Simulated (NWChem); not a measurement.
```tsv
	SMILES	formula	geometry optimised at
A	CN[Si](F)(F)F	CH4F3NSi	PBE0/def2-SVP
B	C[C@H]1C[C@@H]1F	C4H7F	B3LYP/6-31G* (spherical d)
C	[SiH3][Si]Br	Si2H3Br, singlet	PBE0/def2-SVP
D	c1c(ccc(c1)C)C	C8H10	PBE-D3(BJ)/def2-SVP
```

Task: Rank by dipole moment, lowest first, as NWChem gives it at PBE/6-31G*. Flexible species stand in one conformer each, which need not be the lowest.

Result: D (0.09 D), C (0.81 D), B (1.50 D), A (2.93 D)
